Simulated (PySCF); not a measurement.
Ranking problems on computed properties.

Species are written as SMILES; each is one conformer at its optimised geometry, gas phase, non-relativistic unless stated. Electronic properties by PySCF.

Dipoles, sizes and rotational constants follow the conformer. The torsions of the flexible species, by atom-mapped SMILES:
- `[CH3:1][CH2:2][C@@H:3]1[SiH2:4][Si@@H:5]([Cl:6])[C@@H:7]1[F:8]`: C1–C2–C3–Si4 -69°
- `[CH2:1]=[CH:2][SiH2:3][C@@H:4]([F:5])[SiH2:6][CH2:7][Cl:8]`: C1–C2–Si3–C4 3°, C2–Si3–C4–F5 176°, Si3–C4–Si6–C7 -131°, C4–Si6–C7–Cl8 -179°
- `[F:1][CH:2]([F:3])[SiH2:4][Si@@:5]1([SiH3:6])[SiH2:7][CH2:8][S:9]1`: F1–C2–Si4–Si5 60°, C2–Si4–Si5–Si6 -61°
- `[CH3:1][CH2:2][C@:3]([CH3:4])([CH2:5][OH:6])[O:7][SiH3:8]`: C1–C2–C3–C4 57°, C2–C3–C5–O6 -61°, C2–C3–O7–Si8 -68°, H–O6–C5–C3 -48°
- `[CH2:1]=[C:2]([SiH3:3])[Si@H:4]([Cl:5])[SiH2:6][SiH3:7]`: C1–C2–Si4–Cl5 142°, C2–Si4–Si6–Si7 41°
- `[F:1][C@@H:2]([Cl:3])[SiH2:4][CH2:5][C:6]([Cl:7])([Cl:8])[Cl:9]`: F1–C2–Si4–C5 -58°, C2–Si4–C5–C6 -159°, Si4–C5–C6–Cl7 -171°
- `[CH3:1][C@@H:2]1[SiH2:3][CH2:4][Si@H:5]1[C@@H:6]([F:7])[Cl:8]`: C4–Si5–C6–F7 46°
- `[N:1]#[C:2][CH2:3][C@@H:4]([SiH3:5])[CH2:6][Cl:7]`: C2–C3–C4–Si5 -61°, C3–C4–C6–Cl7 63°

The conformers of `CC#C[Si@@H]1C[Si@H](F)CS1` aren't listed.

Question: Rank by dipole moment, lowest first (PBE0/pcSseg-1 at GFN2-xTB geometries).
A. `[Si@@H]1(Cl)[SiH2][C@@H](CC)[C@H]1F`
B. `C=C[SiH2][C@@H](F)[SiH2]CCl`
C. `CC[C@](C)(CO)O[SiH3]`
D. `FC(F)[SiH2][Si@@]1([SiH3])[SiH2]CS1`

Answer: D (1.41 D), A (1.89 D), C (2.06 D), B (2.63 D).

Question: Rank by HOMO energy, lowest first (PBE0/pcSseg-1 at GFN2-xTB geometries).
A. `FC(F)[SiH2][Si@@]1([SiH3])[SiH2]CS1`
B. `CC#C[Si@@H]1C[Si@H](F)CS1`
C. `ClC(C[SiH2][C@@H](F)Cl)(Cl)Cl`
D. `CC[C@@H]1[SiH2][Si@@H](Cl)[C@@H]1F`
E. `C=C([SiH3])[Si@H](Cl)[SiH2][SiH3]`

Answer: C (-8.43 eV), E (-7.98 eV), D (-7.61 eV), B (-6.79 eV), A (-6.58 eV).

Question: By how much do the two ends of that ranking differ?

Answer: By 1.85 eV, between `FC(F)[SiH2][Si@@]1([SiH3])[SiH2]CS1` and `F[C@@H](Cl)[SiH2]CC(Cl)(Cl)Cl`.

Question: Rank by smallest rotational constant, highest first (GFN2-xTB).
A. `CC[C@@H]1[SiH2][Si@@H](Cl)[C@@H]1F`
B. `CC[C@](C)(CO)O[SiH3]`
C. `C=C([SiH3])[Si@H](Cl)[SiH2][SiH3]`
D. `FC(F)[SiH2][Si@@]1([SiH3])[SiH2]CS1`
E. `N#CC[C@@H]([SiH3])CCl`
F. `F[C@@H](Cl)[SiH2]CC(Cl)(Cl)Cl`
G. `C[C@@H]1[SiH2]C[Si@H]1[C@@H](F)Cl`

Answer: B (1.008 GHz), E (0.885 GHz), G (0.661 GHz), A (0.569 GHz), C (0.506 GHz), D (0.441 GHz), F (0.364 GHz).

Question: Rank by HOMO–LUMO gap, highest first (PBE0/pcSseg-1 at GFN2-xTB geometries).
A. `FC(F)[SiH2][Si@@]1([SiH3])[SiH2]CS1`
B. `C=C([SiH3])[Si@H](Cl)[SiH2][SiH3]`
C. `F[C@@H](Cl)[SiH2]CC(Cl)(Cl)Cl`
D. `CC[C@@H]1[SiH2][Si@@H](Cl)[C@@H]1F`
E. `C=C[SiH2][C@@H](F)[SiH2]CCl`

Answer: C (7.43 eV), E (7.23 eV), B (6.83 eV), D (6.58 eV), A (5.23 eV).

Run times: 9 timed runs behind this (inputs of 14 to 22 atoms) took 46 s to 2.1 min of wall time each (median 70 s), on one thread of various Arm Neoverse processors. The hosts were shared, so the times are rough.
